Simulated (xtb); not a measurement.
Someone meant to run GFN2-xTB (xtb 6.7.1) on cyclooctane (C8H16), singlet, geometry from GFN2-xTB, atoms displaced at random by about 0.06 Å a coordinate.

Here is a job for xtb.
```
$ xtb mol.xyz --gfn 2 --chrg 0 --uhf 0 --hess --json

# file mol.xyz
24

C     -0.36374021    -1.69636388    -0.66027822
C      0.90810299    -1.46047162     0.15039541
C      1.80332596    -0.20815646    -0.13411960
C      1.36472558     1.02387840     0.55907882
C      0.32870371     1.88486378     0.03128952
C     -0.97004258     1.22803331    -0.52703017
C     -1.52992313     0.19978634     0.53311738
C     -1.62952938    -1.17383254     0.15203105
H     -0.53707035    -2.78353068    -0.73976787
H     -0.20411227    -1.16589774    -1.58512543
H      1.59924633    -2.32858903    -0.02068847
H      0.77246424    -1.48048748     1.32036841
H      2.78789849    -0.46172967     0.05003861
H      1.68889749    -0.02020186    -1.31328984
H      2.25773150     1.67539201     0.72061611
H      1.07019279     0.71265834     1.60876327
H      0.70808571     2.34527593    -0.85968792
H      0.12838332     2.72365895     0.67902910
H     -1.60993748     2.08327308    -0.72675311
H     -0.78028133     0.72800493    -1.45120906
H     -0.91980429     0.39423186     1.51356378
H     -2.61580458     0.65220989     0.81874370
H     -2.41335728    -1.19219490    -0.61667930
H     -1.84385036    -1.88962798     0.89734329
```

It wrote (shortened):

```
   ID    Z sym.   atoms
    1    6 C      1-8
    2    1 H      9-24

           -------------------------------------------------
          |                Calculation Setup                |
           -------------------------------------------------

           -------------------------------------------------
          |                 G F N 2 - x T B                 |
           -------------------------------------------------

          ...................................................
          :                      SETUP                      :
          :.................................................:
          :  # basis functions                  48          :
          :  # atomic orbitals                  48          :
          :  # shells                           32          :
          :  # electrons                        48          :
          :  max. iterations                   250          :
          :  Hamiltonian                  GFN2-xTB          :
          :  restarted?                      false          :
          :  GBSA solvation                  false          :
          :  PC potential                    false          :
          :  electronic temp.          300.0000000     K    :
          :  accuracy                    1.0000000          :
          :  -> integral cutoff          0.2500000E+02      :
          :  -> integral neglect         0.1000000E-07      :
          :  -> SCF convergence          0.1000000E-05 Eh   :
          :  -> wf. convergence          0.1000000E-03 e    :
          :  Broyden damping             0.4000000          :
          :  net charge                          0          :
          :  unpaired electrons                  0          :
          ...................................................

 iter      E             dE          RMSdq      gap      omega  full diag
   1    -25.5326738 -0.255327E+02  0.261E+00   10.63       0.0  T
   2    -25.6050347 -0.723609E-01  0.146E+00   10.58       1.0  T
   3    -25.6059713 -0.936614E-03  0.786E-01   10.57       1.0  T
   4    -25.6061628 -0.191489E-03  0.114E-01   10.52       1.0  T
   5    -25.6062635 -0.100702E-03  0.574E-02   10.52       1.0  T
   6    -25.6062651 -0.158366E-05  0.101E-02   10.52       2.0  T
   7    -25.6062657 -0.646604E-06  0.310E-03   10.52       6.6  T
   8    -25.6062657 -0.223255E-07  0.425E-04   10.52      48.0  T
   9    -25.6062657 -0.130708E-08  0.161E-04   10.52     126.6  T

[...]
         :: total energy             -25.241847786548 Eh    ::
[...]
       2    244.88    -0.52687 ( 99.83%)    -0.58582 (  0.17%)    -0.52697
   ------------------------------------------------------------------------

   temp. (K)  partition function   enthalpy   heat capacity  entropy
                                   cal/mol     cal/K/mol   cal/K/mol   J/K/mol
 298.15  VIB   7.37                 2385.745     21.981     11.973
         ROT  0.335E+06              888.752      2.981     28.260
         INT  0.247E+07             3274.498     24.962     40.233
         TR   0.115E+28             1481.254      4.968     40.043
         TOT                        4755.7516    29.9301    80.2760   335.8747

       T/K    H(0)-H(T)+PV         H(T)/Eh          T*S/Eh         G(T)/Eh
   ------------------------------------------------------------------------
    298.15    0.757877E-02    0.228114E+00    0.381417E-01    0.189972E+00
   ------------------------------------------------------------------------

         :::::::::::::::::::::::::::::::::::::::::::::::::::::
         ::                  THERMODYNAMIC                  ::
         :::::::::::::::::::::::::::::::::::::::::::::::::::::
         :: total free energy         -25.051875377918 Eh   ::
         ::.................................................::
         :: total energy              -25.241847786565 Eh   ::
         :: zero point energy           0.220535339766 Eh   ::
         :: G(RRHO) w/o ZPVE           -0.030562931119 Eh   ::
         :: G(RRHO) contrib.            0.189972408647 Eh   ::
         :::::::::::::::::::::::::::::::::::::::::::::::::::::
imag cut-off (cm-1) :    5.00
 found            2  significant imaginary frequencies
 writing imag mode distorted coords to xtbhess.xyz
 for further optimization.

           -------------------------------------------------
          | TOTAL ENERGY              -25.241847786565 Eh   |
          | TOTAL ENTHALPY            -25.013733674147 Eh   |
          | TOTAL FREE ENERGY         -25.051875377918 Eh   |
          | GRADIENT NORM               0.239374802961 Eh/α |
          | HOMO-LUMO GAP              10.523907451643 eV   |
           -------------------------------------------------
########################################################################
[WARNING] Runtime exception occurred
-1- hessian_numhess: Hessian on incompletely optimized geometry!
########################################################################

normal termination of xtb
```

### Question
Find the mistake and give the fix.

### Answer
--hess was run on a geometry that wasn't optimised. The run ends without an error, but with the wrong result: -25.24185 Eh against -25.29578 Eh for the correct input (33.84 kcal/mol). Signs: gap 10.52 eV in place of 12.58 eV; gradient norm 0.239 Eh/bohr in place of 0.001 Eh/bohr. Mend: use --ohess.
```diff
-$ xtb mol.xyz --gfn 2 --chrg 0 --uhf 0 --hess --json
+$ xtb mol.xyz --gfn 2 --chrg 0 --uhf 0 --ohess --json
```
